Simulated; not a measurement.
# Interaction energy ladder

The pair of NH4⁺ (SMILES [NH4+], atoms 1–5) and C6H6 (SMILES c1ccccc1, atoms 6–17), both closed shells, in one local arrangement (a lower one may exist), relaxed at PBE0-D4/def2-TZVP:

```json
{"atom": "N1", "x (Å)": "-0.2484", "y (Å)": "-0.2173", "z (Å)": "-2.0398"}
{"atom": "H2", "x (Å)": "0.1208", "y (Å)": "-1.0533", "z (Å)": "-1.5783"}
{"atom": "H3", "x (Å)": "0.4159", "y (Å)": "0.1243", "z (Å)": "-2.7332"}
{"atom": "H4", "x (Å)": "-0.3748", "y (Å)": "0.4834", "z (Å)": "-1.2826"}
{"atom": "H5", "x (Å)": "-1.1418", "y (Å)": "-0.4261", "z (Å)": "-2.4838"}
{"atom": "C6", "x (Å)": "-0.3906", "y (Å)": "-1.1933", "z (Å)": "1.0544"}
{"atom": "C7", "x (Å)": "0.9752", "y (Å)": "-0.9916", "z (Å)": "0.8752"}
{"atom": "C8", "x (Å)": "1.4669", "y (Å)": "0.2893", "z (Å)": "0.6478"}
{"atom": "C9", "x (Å)": "0.5926", "y (Å)": "1.3711", "z (Å)": "0.6005"}
{"atom": "C10", "x (Å)": "-0.7748", "y (Å)": "1.1699", "z (Å)": "0.7800"}
{"atom": "C11", "x (Å)": "-1.2654", "y (Å)": "-0.1136", "z (Å)": "1.0082"}
{"atom": "H12", "x (Å)": "-0.7688", "y (Å)": "-2.1880", "z (Å)": "1.2620"}
{"atom": "H13", "x (Å)": "1.6600", "y (Å)": "-1.8294", "z (Å)": "0.9458"}
{"atom": "H14", "x (Å)": "2.5332", "y (Å)": "0.4496", "z (Å)": "0.5367"}
{"atom": "H15", "x (Å)": "0.9773", "y (Å)": "2.3741", "z (Å)": "0.4539"}
{"atom": "H16", "x (Å)": "-1.4520", "y (Å)": "2.0167", "z (Å)": "0.7761"}
{"atom": "H17", "x (Å)": "-2.3253", "y (Å)": "-0.2658", "z (Å)": "1.1771"}
```

Program: an electronic-structure code. Basis: def2-TZVPPD, with def2-QZVPPD for the basis limit. Cores are frozen in the correlated methods. B3LYP uses VWN-RPA correlation. Extrapolation: Hartree–Fock as exp(−7.88 √X), correlation as X^−2.97. Interaction energies count from these two fragments, frozen as in the pair, with the counterpoise correction; negative means bound.

Task: What is the interaction energy by CCSD(T) at an estimated basis limit (MP2 extrapolated from triple and quadruple zeta, plus CCSD(T) − MP2 in triple zeta)? (To be estimated.)

Result: The calculation gives: -19.31 kcal/mol. Hartree–Fock alone gives -14.07 kcal/mol at the basis limit. It counts from the two fragments frozen as in the pair.

The same quantity by other methods in triple zeta, and each one's difference from that estimate:
```csv
method,E_int (kcal/mol),difference
PBE-D4,-19.90,-0.60
revPBE-D4,-19.23,0.08
BLYP-D4,-18.60,0.71
r2SCAN-D4,-19.72,-0.41
B97M-V,-18.71,0.59
PBE0-D4,-20.27,-0.96
B3LYP-D4,-19.11,0.19
HSE06-D4,-20.15,-0.85
wB97X-V,-19.48,-0.17
wB97M-V,-19.87,-0.56
B2PLYP,-17.41,1.90
HF,-14.10,5.20
MP2,-19.61,-0.30
CCSD,-17.87,1.44
CCSD(T),-18.53,0.78
```
Differences are method less estimate.

Task: Which atoms make the shortest contact between the fragments?

Result: H4 and C10, 2.21 Å apart.

Energy to bend the free fragments (PBE0-D4 minima) into their shapes in the pair, CCSD(T)/def2-TZVPPD: NH4⁺ 0.39 kcal/mol; C6H6 -0.14 kcal/mol. This must be added to the interaction energy to get the binding energy from relaxed fragments.

Basis-set superposition shift (counterpoise-corrected less uncorrected): CCSD(T) 1.12; MP2 1.15; HF 0.10; PBE0-D4 0.10; wB97M-V 0.11 kcal/mol.

T1 diagnostic: at most 0.011. The restricted Hartree–Fock reference is unstable towards an unrestricted one at one or more of these structures.

For scale, one of the runs: CCSD(T)/def2-TZVPPD, 429 basis functions, launched by `dft run in.yaml --threads 2 --pin off --events-out ev --progress --plain --max-ram 22528MiB --backend cuda --devices 0, --max-vram 18GiB`. Time: 36 s of wall clock on 2 CPU threads of an AMD EPYC 7R13 and a share of one NVIDIA H100; the host was shared. Peak host memory: 2.3 GiB.
